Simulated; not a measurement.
Values are calculated unless marked as measured or tabulated.
Species: neutral meitnerium. Configuration: [Rn] 5f14 6d7 7s2 (a chosen configuration; the ground configuration is not known).

Level of theory: scalar-relativistic Kohn-Sham, r2SCAN, spin-polarised, spherical densities, finite nucleus; open shells are filled with parallel spins first (spin-orbit coupling, left out, can overturn this in heavy ions); meta-GGA in the generalised Kohn-Sham scheme; Fermi nuclear charge, rms radius 6.02 fm (estimated from 0.836 A^(1/3) + 0.57 fm) (a radial shooting solver on a logarithmic mesh with Libxc functionals).

Energy parts (eV):
| part | energy |
|---|---|
| total | -1186278.51 |
| kinetic | 1534498.86 |
| electron-nucleus | -3129744.25 |
| Hartree | 426582.65 |
| exchange-correlation | -17615.77 |

Orbitals (lengths in bohr, moments of r in powers of bohr):
orbital	occ.	eigenvalue (eV)	<r^2>	<r>	<r^4>
1s up	1	-178650.0	0.0001548	0.01033	7.408e-08
1s down	1	-178650.0	0.0001548	0.01033	7.408e-08
2s up	1	-35923.42	0.002258	0.04334	9.186e-06
2s down	1	-35923.29	0.002258	0.04334	9.186e-06
2p up	3	-27510.26	0.002286	0.04306	0.00001058
2p down	3	-27510.14	0.002286	0.04306	0.00001058
3s up	1	-9568.126	0.01463	0.1128	0.0003253
3s down	1	-9568.108	0.01463	0.1128	0.0003253
3p up	3	-7308.790	0.01720	0.1216	0.0004642
3p down	3	-7308.768	0.01720	0.1216	0.0004641
3d up	5	-5851.301	0.01465	0.1120	0.0003724
3d down	5	-5851.227	0.01465	0.1120	0.0003724
4s up	1	-2694.471	0.06549	0.2409	0.006106
4s down	1	-2694.389	0.06549	0.2409	0.006106
4p up	3	-1961.081	0.08152	0.2679	0.009606
4p down	3	-1961.027	0.08152	0.2679	0.009605
4d up	5	-1403.533	0.08803	0.2768	0.01173
4d down	5	-1403.455	0.08802	0.2768	0.01173
4f up	7	-874.7264	0.08043	0.2640	0.01094
4f down	7	-874.6418	0.08043	0.2640	0.01094
5s up	1	-675.7496	0.2577	0.4802	0.09207
5s down	1	-675.4863	0.2577	0.4802	0.09213
5p up	3	-435.7488	0.3412	0.5516	0.1640
5p down	3	-435.5381	0.3413	0.5517	0.1641
5d up	5	-235.3645	0.4430	0.6253	0.2893
5d down	5	-235.1937	0.4428	0.6252	0.2887
5f up	7	-50.9333	0.7076	0.7765	0.8814
5f down	7	-50.5803	0.7003	0.7732	0.8549
6s up	1	-114.0258	1.128	1.005	1.807
6s down	1	-113.2580	1.115	1.0000	1.759
6p up	3	-52.6188	1.805	1.268	4.824
6p down	3	-50.8710	1.772	1.256	4.655
6d up	5	-6.9892	4.462	1.948	36.88
6d down	2	-4.8363	4.920	2.025	48.99
7s up	1	-9.0461	7.791	2.624	94.55
7s down	1	-7.5037	8.698	2.765	120.8

The highest occupied level is 6d down at -4.836 eV. Summed over all electrons, <r^2> = 81.38 bohr^2, which gives a Langevin (diamagnetic) susceptibility term of -64.5 x 10^-6 cm^3/mol. Spin moment in Bohr magnetons: 3. The spin density at the nucleus is 61.8 e/bohr^3 (1s 0.6, 2s -10.6, 3s 5.8, 4s 12.1, 5s -0.4, 6s -146.2, 7s 200.6). The electron density at the nucleus is 3.074e+07 e/bohr^3 (large components only). The density falls to 0.001 e/bohr^3 at r = 4.52 bohr.

Run time: the calculation behind this took 0.26 s on one thread (processor not recorded).
